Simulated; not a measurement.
All-electron atom: Pr4+ in [Xe] 4f1.

Calculated with a radial shooting solver on a logarithmic mesh with Libxc functionals: Dirac Kohn-Sham, HCTH/407, spin-unpolarised, spherical densities, point nucleus; open shells fill j = l - 1/2 first.

Energy parts (Ry):
part                       energy
total                 -18490.5938
kinetic                19889.1351
electron-nucleus      -44913.6751
Hartree                 6975.2346
exchange-correlation    -441.2885

Orbitals (lengths in bohr, moments of r in powers of bohr; r(90%) holds 90 % of the orbital's charge):
1s1/2: occ. 2; eigenvalue (Ry) -3073.670; r(90%) 0.0435; <r^2> 0.0007901
2s1/2: occ. 2; eigenvalue (Ry) -498.0850; r(90%) 0.159; <r^2> 0.01248
2p1/2: occ. 2; eigenvalue (Ry) -471.1245; r(90%) 0.142; <r^2> 0.009130
2p3/2: occ. 4; eigenvalue (Ry) -435.6897; r(90%) 0.150; <r^2> 0.01039
3s1/2: occ. 2; eigenvalue (Ry) -110.7225; r(90%) 0.400; <r^2> 0.08461
3p1/2: occ. 2; eigenvalue (Ry) -99.23769; r(90%) 0.393; <r^2> 0.07952
3p3/2: occ. 4; eigenvalue (Ry) -92.20714; r(90%) 0.410; <r^2> 0.08694
3d3/2: occ. 4; eigenvalue (Ry) -72.14532; r(90%) 0.383; <r^2> 0.07077
3d5/2: occ. 6; eigenvalue (Ry) -70.62723; r(90%) 0.388; <r^2> 0.07286
4s1/2: occ. 2; eigenvalue (Ry) -25.10042; r(90%) 0.888; <r^2> 0.4322
4p1/2: occ. 2; eigenvalue (Ry) -20.77773; r(90%) 0.923; <r^2> 0.4589
4p3/2: occ. 4; eigenvalue (Ry) -19.23711; r(90%) 0.962; <r^2> 0.4984
4d3/2: occ. 4; eigenvalue (Ry) -12.10919; r(90%) 1.06; <r^2> 0.5818
4d5/2: occ. 6; eigenvalue (Ry) -11.83358; r(90%) 1.08; <r^2> 0.5971
5s1/2: occ. 2; eigenvalue (Ry) -5.98888; r(90%) 2.02; <r^2> 2.265
5p1/2: occ. 2; eigenvalue (Ry) -4.72348; r(90%) 2.24; <r^2> 2.724
5p3/2: occ. 4; eigenvalue (Ry) -4.46337; r(90%) 2.33; <r^2> 2.953
4f5/2: occ. 1; eigenvalue (Ry) -3.67217; r(90%) 1.52; <r^2> 1.047
4f7/2: occ. 0; eigenvalue (Ry) -3.63813; r(90%) 1.53; <r^2> 1.062
5d3/2: occ. 0; eigenvalue (Ry) -2.67303; r(90%) 3.03; <r^2> 4.809
5d5/2: occ. 0; eigenvalue (Ry) -2.64005; r(90%) 3.06; <r^2> 4.918
6s1/2: occ. 0; eigenvalue (Ry) -2.20799; r(90%) 4.21; <r^2> 10.12

The highest occupied level is 4f5/2 at -49.962 eV. For comparison, the ionisation energy in NIST's Atomic Spectra Database is 57.53 eV (semi-empirical). In exact Kohn-Sham theory the highest level is minus the ionisation energy, but local and semilocal functionals leave it too shallow, through self-interaction and a potential that decays too fast; potentials with the right tail come closer. Summed over all electrons, <r^2> = 34.00 bohr^2, which gives a Langevin (diamagnetic) susceptibility term of -26.9 x 10^-6 cm^3/mol.

Run on one thread of a shared host, so times are rough (Arm Neoverse V2): 0.15 s of CPU time, 0.15 s wall, 14 iterations on 2516 mesh points.

Beside tabulated values, note that spin-unpolarised runs miss the spin-polarisation part of the exchange energy of open shells.
